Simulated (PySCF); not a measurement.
C₂H₄O₃S₂.
Cartesian coordinates in Å at the PBE0-D3(BJ)/def2-SVP level; atoms count from 1:
```xyz
11
C2H4O3S2 angstrom
C     -1.5326    0.3543   -0.4787
C     -0.7665   -0.2269    0.6529
S     -1.2789   -1.1996    1.8216
S      0.9867    0.3015    0.6418
O      1.0153    1.6685    0.1719
O      1.6679   -0.1347    1.8404
O      1.5244   -0.6110   -0.5937
H     -2.5656   -0.0132   -0.4718
H     -1.5143    1.4538   -0.4067
H     -1.0446    0.0990   -1.4341
H      1.9358   -1.4037   -0.2145
```

Level of theory: core-valence-separated Tamm–Dancoff BHandHLYP/aug-pcX-1 (pcseg-1 on H, def2-SVPD on S) in PySCF, non-relativistic, gas phase, PBE0-D3(BJ)/def2-SVP geometry. The energies are unshifted.

Question: Give energies, oscillator strengths and core holes at the O K edge.

Answer: 
```
E (eV)       f  core hole on  main final orbital
530.90  0.0120            O5         LUMO (88 %)
531.09  0.0068            O6         LUMO (91 %)
532.21  0.0233            O7         LUMO (71 %)
532.53  0.0356            O6              spread
532.59  0.0339            O5              spread
533.46  0.0233            O6              spread
533.53  0.0214            O7       LUMO+1 (50 %)
533.64  0.0213            O5              spread
533.94  0.0342            O7              spread
534.09  0.0270            O6              spread
534.13  0.0217            O5              spread
534.37  0.0114            O6       LUMO+1 (35 %)
534.62  0.0108            O5       LUMO+1 (35 %)
535.22  0.0021            O5       LUMO+2 (38 %)
535.26  0.0016            O6       LUMO+2 (47 %)
```

The first line with a tenth or more of the strongest one's intensity is at 530.90 eV (f = 0.012), with the hole on O5 (sulfonyl oxygen). The strongest listed is at 532.53 eV (f = 0.036; O6).

Question: List the carbon K-edge absorption lines.

Answer: 
| E (eV) | f | core hole on | main final orbital | polarisation |
| --- | --- | --- | --- | --- |
| 282.32 | 0.0712 | C2 | LUMO (93 %) | normal to the local trigonal plane |
| 283.18 | 0.0006 | C1 | LUMO (99 %) | – |
| 286.28 | 0.0088 | C1 | LUMO+1 (55 %) | – |
| 286.79 | 0.0274 | C1 | spread | – |
| 287.07 | 0.0351 | C1 | LUMO+4 (39 %) | – |
| 287.39 | 0.0145 | C1 | spread | – |
| 287.55 | 0.0601 | C2 | spread | in the local trigonal plane |
| 287.99 | 0.0056 | C1 | LUMO+3 (53 %) | – |
| 288.18 | 0.0149 | C1 | spread | – |
| 288.42 | 0.0020 | C1 | spread | – |
| 288.68 | 0.0027 | C1 | spread | – |

The first line with a tenth or more of the strongest one's intensity is at 282.32 eV (f = 0.071), with the hole on C2 (thiocarbonyl carbon), polarised normal to the local trigonal plane: a 1s→π* resonance. It is also the strongest listed.

Roots within 0.03 eV whose holes lie on the same, on equivalent or on shared atoms are summed into one line, and the highest roots are left out, as the search may have cut off their partners. Final orbitals are the ground state's empty Kohn–Sham orbitals. A dash: too weak, shared between unlike atoms, or no plane or axis to refer to.

Question: What is the summed oscillator strength of the listed O K lines, and their intensity-weighted mean energy?

Answer: Σf = 0.286 over 15 lines from 530.90 to 535.26 eV; the weighted mean is 533.26 eV. The strongest line holds 12 % of the sum.

The ionisation thresholds weren't computed; near and above them a finite basis only mimics Rydberg series and continuum.

One conformer stands for the species.

Cost: the PySCF run behind this (11 atoms in its input) took 21 s of wall time on one thread of Arm Neoverse V1, with a peak memory of 0.88 GiB. The host was shared with other jobs, which can slow a run.
